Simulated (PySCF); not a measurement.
## Spinor energies of Rf⁸⁹⁺ (rutherfordium, charge +89)

Start: [Ne] 3s2 3p3; 3p1/2 filled at m_j = -1/2, +1/2; 3p3/2 filled at m_j = +3/2. Calculated with PySCF 2.14 in an even-tempered Gaussian basis (17 s from 41 bohr⁻², ratio 2.4; 15 p from 53 bohr⁻², ratio 2.4; 4 d from 180 bohr⁻², ratio 2.6; 4 f from 260 bohr⁻², ratio 2.6): generalised Hartree-Fock with the X2C-1e Hamiltonian and a Gaussian nucleus; one run each with spin-orbit coupling (SO) switched off, then screened by Boettger's factors.

```json
{"spinor shell": "1s1/2", "electrons": "2", "ε, spin-free (eV)": "-167154.8", "ε, screened SO (eV)": "-166944.9", "weight of nominal j (screened SO)": "1.000", "rms radius, screened SO (bohr)": "0.0125"}
{"spinor shell": "2s1/2", "electrons": "2", "ε, spin-free (eV)": "-40046.5", "ε, screened SO (eV)": "-39970.4", "weight of nominal j (screened SO)": "1.000", "rms radius, screened SO (bohr)": "0.0503"}
{"spinor shell": "2p1/2", "electrons": "2", "ε, spin-free (eV)": "-33535.4", "ε, screened SO (eV)": "-39079.8", "weight of nominal j (screened SO)": "1.000", "rms radius, screened SO (bohr)": "0.0415"}
{"spinor shell": "3s1/2", "electrons": "2", "ε, spin-free (eV)": "-15922.0", "ε, screened SO (eV)": "-15896.2", "weight of nominal j (screened SO)": "1.000", "rms radius, screened SO (bohr)": "0.123"}
{"spinor shell": "3p1/2", "electrons": "2", "ε, spin-free (eV)": "-14114.8", "ε, screened SO (eV)": "-15575.2", "weight of nominal j (screened SO)": "1.000", "rms radius, screened SO (bohr)": "0.116"}
{"spinor shell": "3p3/2", "electrons": "1", "ε, spin-free (eV)": "-14114.8", "ε, screened SO (eV)": "-13586.2", "weight of nominal j (screened SO)": "1.000", "rms radius, screened SO (bohr)": "0.133"}
```

Q: Where does 2p3/2 lie, and what is the 2p spin-orbit splitting (screened SO)?

A: At -31745.6 eV, 7334.2 eV above 2p1/2.

| quantity | spin-free | screened SO |
| --- | --- | --- |
| E (hartree) | -27020.14112 | -27269.40813 |
| M_J | 3/2 | 3/2 |
| ⟨J²⟩ | 3.750 | 3.750 |
| ⟨L²⟩ | 0.000 | 2.775 |
| ⟨S²⟩ | 3.750 | 1.562 |

Each row is a mean over spinors that exchange with the open shell spreads, by up to 43.893 eV (3s1/2).

Breit and QED terms are absent; they matter most for the inner s and p1/2 levels.

Densities and radii are taken from the X2C orbitals without a picture-change correction, which distorts them close to the nucleus.

Without spin-orbit coupling the j labels of p, d and f shells carry no meaning; the spin-free column gives the mean over the occupied spinors of each nl shell.

Time and hardware: of two timed runs behind this, the shorter took 3 s of wall time and the longer 6 s, on one thread of AMD EPYC 9R45. The hosts were shared with other jobs, which can slow a run. Work shared with other runs, such as the integrals, isn't counted.
